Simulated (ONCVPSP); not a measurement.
hafnium: ONCV pseudisation with PBE, scalar-relativistic reference atom.

Hf, optimised norm-conserving Vanderbilt (ONCV), made with ONCVPSP 4.0.1 (PBE, scalar-relativistic). Core [Kr] 4d10, reference 4f14 5s2 5p6 5d2 6s1.5 6p0.5. Waves: 5s+6s: rc 1.45 bohr, ncon 3, nbas 6, qcut 8.4 1/bohr, 2 projectors; 5p+6p: rc 2.15 bohr, ncon 4, nbas 7, qcut 6.7 1/bohr, 2 projectors; 5d: rc 2.70 bohr, ncon 4, nbas 8, qcut 7.1 1/bohr, 1 projector; 4f: rc 0.85 bohr, ncon 3, nbas 8, qcut 24 1/bohr, 1 projector. Local part: polynomial inside 0.65 bohr (lpopt 5, dvloc0 2 Ha). Core correction: Teter function, fcfact 3.5, rcfact 1.25.

All-electron outer shells of the reference configuration (PBE, scalar-relativistic, ld1.x):

| shell | level (eV) | outermost node (bohr) | outermost maximum (bohr) |
| --- | --- | --- | --- |
| 4p | -379.83 | 0.25 | 0.46 |
| 4d | -207.42 | 0.23 | 0.47 |
| 5s | -67.77 | 0.55 | 1.01 |
| 5p | -36.32 | 0.60 | 1.16 |
| 4f | -17.58 | – | 0.45 |
| 6s | -5.58 | 1.37 | 2.89 |
| 5d | -3.30 | 0.67 | 1.69 |
| 6p | -1.75 | 1.66 | 4.00 |

Problem. Does the generator finish with these settings?

Solution. No. ONCVPSP 4.0.1 stopped with "ERROR pspot: first pseudo wave function has node, program will stop": the optimised pseudo-wave of the first projector has a node, so the radial equation cannot be inverted for a potential. It happened in the s channel.

The ONCVPSP run behind this lasted 0.31 s of wall time on one thread (processor not recorded).
